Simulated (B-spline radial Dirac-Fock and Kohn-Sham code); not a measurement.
**Form factor and incoherent scattering function of Hs⁸²⁺**

System: Hs⁸²⁺ in the configuration [Ar] 3d8 (predicted ground configuration).

The run's input, task.json:

```json
{"items": [{
  "Z": 108,
  "q": 82,
  "cfg": [[1, 0, 2], [2, 0, 2], [2, 1, 6], [3, 0, 2], [3, 1, 6], [3, 2, 8]],
  "A": 269,
  "rrms": 5.9666,
  "do": ["scatter"],
  "s": [0.0, 0.05, 0.07, 0.09, 0.11, 0.14, 0.18, 0.22, 0.28, 0.36, 0.45, 0.58, 0.73, 0.93, 1.18, 1.49, 1.89, 2.4, 3.04, 3.86, 4.9, 6.22, 7.88],
  "pz": [0, 0.1, 0.2, 0.3, 0.4, 0.5, 0.6, 0.8, 1.0, 1.2, 1.4, 1.6, 1.8, 2.0, 2.5, 3.0, 4.0, 5.0, 7.0, 10.0, 15.0, 20.0, 30.0, 40.0, 60.0, 100.0],
  "hv_scatter": [1000, 5000, 8047.8, 10000, 30000, 50000, 500000, 1000000]
}]}
```

Run with: `python xray_run.py task.json out`

Model: configuration-average Dirac-Fock orbitals. Program: a B-spline atomic structure program. f₀ is the Fourier transform of the spherical electron density, S the Waller-Hartree incoherent function, and s = sin θ/λ.

```csv
s (Å⁻¹),f₀,S
0,26.000,0.000
0.05,25.995,0.004
0.07,25.991,0.008
0.09,25.985,0.013
0.11,25.978,0.020
0.14,25.964,0.032
0.18,25.940,0.054
0.22,25.911,0.080
0.28,25.856,0.129
0.36,25.762,0.213
0.45,25.629,0.331
0.58,25.388,0.545
0.73,25.039,0.852
0.93,24.466,1.352
1.18,23.592,2.103
1.49,22.309,3.184
1.89,20.421,4.727
2.4,17.838,6.765
3.04,14.677,9.190
3.86,11.259,11.861
4.9,8.290,14.538
6.22,6.291,17.066
7.88,5.107,19.309
```

f₀ starts at the number of electrons, 26, and has fallen to half at s ≈ 3.44 Å⁻¹. The sum of ⟨r²⟩ over the electrons is 0.2510 bohr².

Values without a named source are computed, but for edge energies of neutral atoms, which are taken from tables.
